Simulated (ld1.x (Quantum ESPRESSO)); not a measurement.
# Pseudopotential generation for Os: TM, Wu–Cohen, scalar-relativistic.

ld1.x (Quantum ESPRESSO) 7.5 input, shortened:

```
&input
   title='Os', zed=76., rel=1, dft='WC', iswitch=3,
   config='[Xe] 4f14 5d6 6s2 6p0'
 /
 &inputp
   pseudotype=2, tm=.true., lloc=-2, rcloc=0.90,
   nlcc=.false.
 /
4
5S  1  0   2.00   0.00  1.80  1.80  0.0
5P  2  1   6.00   0.00  1.65  1.65  0.0
5D  3  2   6.00   0.00  1.35  1.35  0.0
4F  4  3  14.00   0.00  1.05  1.05  0.0
 &test
   configts(1)='4f14 5s2 5p6 5d6 6s2 6p0'
 /
```

Occupied shells without a wave of their own: 6s. They enter only through the test configuration that unscreens the potential.

All-electron outer shells of the reference configuration (Wu–Cohen, scalar-relativistic, ld1.x):

| shell | level (eV) | outermost node (bohr) | outermost maximum (bohr) |
| --- | --- | --- | --- |
| 4p | -471.53 | 0.23 | 0.42 |
| 4d | -272.80 | 0.21 | 0.44 |
| 5s | -91.59 | 0.51 | 0.91 |
| 4f | -52.01 | – | 0.40 |
| 5p | -50.85 | 0.55 | 1.03 |
| 5d | -6.28 | 0.60 | 1.36 |
| 6s | -6.20 | 1.20 | 2.48 |
| 6p | -1.22 | 1.44 | 3.47 |

Q: Does this generation succeed?

A: No. ld1.x (Quantum ESPRESSO) 7.5 stopped with "run_pseudo: Errors in PS-KS equation": the pseudo-atom solver did not find the valence states with the expected number of nodes, which is the usual sign of a ghost state. Before that it printed "Warning: n=2, l=0 expected 1 nodes, found 2".

Run time: the calculation behind this lasted 1.3 s of wall time on one thread (processor not recorded).
